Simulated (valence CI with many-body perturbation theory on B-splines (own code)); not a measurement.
Results of a calculation; reference values are marked as such.
# Energy levels of Cm⁴⁵⁺

Level of theory: configuration interaction combined with many-body perturbation theory (CI+MBPT): five valence electrons over a frozen Dirac-Fock core [Kr] 4d10, radial functions for each j: 7 s, 7 p, 7 d, 7 f, 4 g, 2 h, with the one-electron correlation potential Σ1 (screened to all orders), the two-electron term Σ2, the three-electron term Σ3, Breit, model QED; selected single and double excitations, second order for the rest, scaled by the run's own slope (own B-spline code, finite nucleus).

No measured spectrum was set against this ion. As an estimate, large intervals hold to a few tenths of a per cent, small ones and those within an open d or f shell to about a per cent. Among the levels kept, up to 930 cm⁻¹ of a level comes from second order outside the variational space, and about a tenth of that is noise between levels of different J, which matters for small intervals. Only levels of the ground parity were solved; by the run's estimate the other parity begins above the list, which can be wrong where configurations are misplaced.

Levels 181 to 194 of 194, with energies above the lowest level, 4f5 4G°_5/2 [a]. "Leading %" is the weight of the configuration and term that name the level; weights of strongly mixed levels are sums over their largest components and can fall short. In the jj column 3d3/2^4 stands for four electrons in 3d with j = 3/2.

```tsv
No.	Configuration	Term	J	E (cm⁻¹)	Leading %	Second component	Leading jj
181	4f5	2F°	5/2	747480	45	37 % 4f5 2D°	4f5/2 4f7/2^4 (59 %)
182	4f5	2F°	5/2	754420	45	24 % 4f5 4F°	4f5/2 4f7/2^4 (75 %)
183	4f5	2G°	9/2	759050	46	18 % 4f5 2H°	4f5/2 4f7/2^4 (52 %)
184	4f5	2G°	7/2	767440	41	32 % 4f5 2F°	4f5/2 4f7/2^4 (64 %)
185	4f5	2G°	9/2	769400	42	35 % 4f5 2H°	4f7/2^5 (47 %)
186	4f5	2K°	13/2	771640	55	31 % 4f5 2I°	4f5/2 4f7/2^4 (89 %)
187	4f5	2F°	7/2	771970	55	30 % 4f5 2G°	4f5/2^2 4f7/2^3 (50 %)
188	4f5	2H°	11/2	772510	52	19 % 4f5 2I°	4f5/2 4f7/2^4 (48 %)
189	4f5	2D°	3/2	781960	51	22 % 4f5 2P°	4f7/2^5 (68 %)
190	4f5	2D°	5/2	794340	52	30 % 4f5 2F°	4f5/2^2 4f7/2^3 (61 %)
191	4f5	2P°	1/2	814810	89	10 % 4f5 4D°	4f5/2 4f7/2^4 (85 %)
192	4f5	2H°	9/2	823300	45	42 % 4f5 2G°	4f5/2 4f7/2^4 (76 %)
193	4f5	2F°	7/2	827310	56	31 % 4f5 2G°	4f5/2 4f7/2^4 (49 %)
194	4f5	2H°	11/2	829420	67	10 % 4f5 2I°	4f7/2^5 (41 %)
```

Names give the largest LS component (configuration and term), which can be under half, so a name can repeat, a term be missing and a line seem to break the LS rules; names also repeat where a configuration has a term twice.

Where two levels of one J and parity lie close, their mixing, g and order are uncertain.

Run time: the calculation behind this took 4.5 min on one thread of Intel Xeon at 2.3 GHz. The host was shared, so the time is rough.
